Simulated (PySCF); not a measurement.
**Spinor energies of Db⁷⁸⁺ (dubnium, charge +78)**

Start: [Ar] 3d9; 3d3/2 filled at m_j = -1/2, +1/2, +3/2; 3d5/2 filled at m_j = -5/2, -3/2, -1/2, +1/2, +3/2, +5/2. Calculated with PySCF 2.14 in an uncontracted even-tempered set (15 s from 31 bohr⁻², ratio 2.8; 13 p from 41 bohr⁻², ratio 2.8; 8 d from 41 bohr⁻², ratio 2.8; 3 f from 140 bohr⁻², ratio 3): generalised Hartree-Fock with the X2C-1e Hamiltonian and a Gaussian nucleus; one run each with spin-orbit coupling (SO) screened by Boettger's factors, then bare. This is a chosen level, not necessarily the ground level.

```
spinor shell  electrons  ε, screened SO (eV)  ε, bare SO (eV)  weight of nominal j (bare SO)  rms radius, bare SO (bohr)
       1s1/2          2            -167704.4        -167696.0                          1.000                      0.0122
       2s1/2          2             -37897.7         -37895.5                          1.000                      0.0498
       2p1/2          2             -36921.8         -37091.3                          1.000                      0.0409
       2p3/2          4             -29325.7         -29293.8                          1.000                      0.0524
       3s1/2          2             -13947.5         -13947.0                          1.000                       0.126
       3p1/2          2             -13511.7         -13553.1                          1.000                       0.118
       3p3/2          4             -11588.4         -11580.1                          1.000                       0.140
       3d3/2          3             -10999.5         -11024.6                          1.000                       0.118
       3d5/2          6             -10637.3         -10623.0                          1.000                       0.124
```

```
   quantity   screened SO       bare SO
E (hartree)  -33249.20391  -33258.89721
        M_J           3/2           3/2
       ⟨J²⟩         3.750         3.750
       ⟨L²⟩         6.327         6.344
       ⟨S²⟩         1.077         1.094
```

Each row is a mean over spinors that exchange with the open shell spreads, by up to 42.229 eV (3p1/2).

Breit and QED terms are absent; they matter most for the inner s and p1/2 levels.

Densities and radii are taken from the X2C orbitals without a picture-change correction, which distorts them close to the nucleus.
